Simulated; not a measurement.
Bh+, 106 electrons, occupied as [Rn] 5f14 6d4 7s2.

Method: scalar-relativistic Kohn-Sham, r2SCAN, spin-polarised, spherical densities, finite nucleus; open shells are filled with parallel spins first (spin-orbit coupling, left out, can overturn this in heavy ions); meta-GGA in the generalised Kohn-Sham scheme; Fermi nuclear charge, rms radius 5.97 fm (estimated from 0.836 A^(1/3) + 0.57 fm); computed with a radial shooting solver on a logarithmic mesh with Libxc functionals.

Energy parts (eV):
part                       energy
total                 -1128859.09
kinetic                1439901.77
electron-nucleus      -2959060.51
Hartree                 407300.68
exchange-correlation    -17001.02

Orbitals (lengths in bohr, moments of r in powers of bohr; <r^-3> diverges for s and p1/2):
orbital  occ.  eigenvalue (eV)       <r^4>      <r^2>  <r^-3>      <r>
1s down     1        -170046.5   8.311e-08  0.0001649       -  0.01069
1s up       1        -170046.5   8.311e-08  0.0001649       -  0.01069
2s up       1        -33903.63  0.00001044   0.002411       -  0.04482
2s down     1        -33903.48  0.00001044   0.002411       -  0.04482
2p up       3        -26274.71  0.00001161   0.002397   93310  0.04411
2p down     3        -26274.58  0.00001161   0.002397   93310  0.04411
3s up       1        -8988.609   0.0003685    0.01558       -   0.1164
3s down     1        -8988.598   0.0003685    0.01558       -   0.1164
3p up       3        -6933.061   0.0005120    0.01807   24110   0.1246
3p down     3        -6933.046   0.0005120    0.01807   24110   0.1246
3d up       5        -5556.359   0.0004085    0.01534    2256   0.1146
3d down     5        -5556.280   0.0004085    0.01534    2256   0.1146
4s up       1        -2510.568    0.006953    0.06988       -   0.2488
4s down     1        -2510.479    0.006953    0.06989       -   0.2488
4p up       3        -1842.576     0.01072    0.08609    6859   0.2754
4p down     3        -1842.516     0.01072    0.08609    6859   0.2754
4d up       5        -1315.589     0.01310    0.09296   601.7   0.2845
4d down     5        -1315.501     0.01310    0.09296   601.7   0.2845
4f up       7        -808.3682     0.01242    0.08551   140.3   0.2720
4f down     7        -808.2766     0.01242    0.08550   140.3   0.2720
5s up       1        -623.8019      0.1069     0.2775       -   0.4983
5s down     1        -623.5077      0.1070     0.2775       -   0.4984
5p up       3        -406.4885      0.1881     0.3650    1854   0.5704
5p down     3        -406.2600      0.1882     0.3652    1852   0.5706
5d up       5        -218.9960      0.3390     0.4781   141.3   0.6494
5d down     5        -218.8194      0.3379     0.4778   141.2   0.6493
6s up       1        -109.1014       2.244      1.254       -    1.060
6s down     1        -108.0951       2.146      1.230       -    1.050
6p up       3         -55.3081       5.997      2.009   315.4    1.337
6p down     3         -52.8826       5.647      1.948   331.6    1.317
5f up       7         -46.5792       1.227     0.8188   21.49   0.8321
5f down     7         -46.0922       1.154     0.8017   21.72   0.8250
7s up       1         -16.1179       88.12      7.733       -    2.628
6d up       4         -14.3458       37.48      4.690   12.14    2.014
7s down     1         -13.7764       117.1      8.826       -    2.804
6d down     0         -11.0906       48.29      5.142   11.87    2.090

The highest occupied level is 7s down at -13.776 eV. Spin moment in Bohr magnetons: 4.

Timing: the calculation behind this took 0.39 s of wall time on one thread (processor not recorded).
